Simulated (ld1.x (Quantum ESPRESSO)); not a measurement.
# Building the TM potential for americium (Am) (PBE, scalar-relativistic).

- Element: americium (Am)
- Generator: ld1.x (Quantum ESPRESSO) 7.5
- Type: norm-conserving Troullier–Martins (Kleinman–Bylander form)
- Functional: PBE
- Relativity: scalar-relativistic
- Frozen core: [Xe] 4f14 5d10
- Valence charge: 17
- Reference configuration: 5f7 6s2 6p6 6d0 7s1.5 7p0.5
- Partial waves: 6s (bound): rc 1.30 bohr; 6p (bound): rc 2.95 bohr; 6d (bound, empty): rc 2.45 bohr; 5f (bound): rc 1.30 bohr
- Local potential: all-electron potential smoothed inside 1.25 bohr (lloc = -1)
- Core correction: Bessel-smoothed model core inside 1.00 bohr

Occupied shells without a wave of their own: 7p, 7s. They enter only through the test configuration that unscreens the potential, and ld1.x also counts them in the model core charge.

All-electron outer shells of the reference configuration (PBE, scalar-relativistic, ld1.x):

| shell | level (eV) | outermost node (bohr) | outermost maximum (bohr) |
| --- | --- | --- | --- |
| 5p | -233.57 | 0.39 | 0.67 |
| 5d | -111.97 | 0.41 | 0.75 |
| 6s | -51.67 | 0.73 | 1.26 |
| 6p | -23.70 | 0.83 | 1.52 |
| 7s | -4.40 | 1.66 | 3.39 |
| 5f | -3.35 | 0.41 | 0.96 |
| 6d | -1.78 | 1.01 | 2.42 |
| 7p | -1.33 | 2.14 | 5.06 |

Q: Is a potential produced?

A: No. ld1.x (Quantum ESPRESSO) 7.5 stopped with "run_pseudo: Errors in PS-KS equation": the pseudo-atom solver did not find the valence states with the expected number of nodes, which is the usual sign of a ghost state. Before that it printed "Warning: n=2, l=0 expected 1 nodes, found 2".

Cost: the calculation behind this lasted 1.1 s of wall time on one thread (processor not recorded).
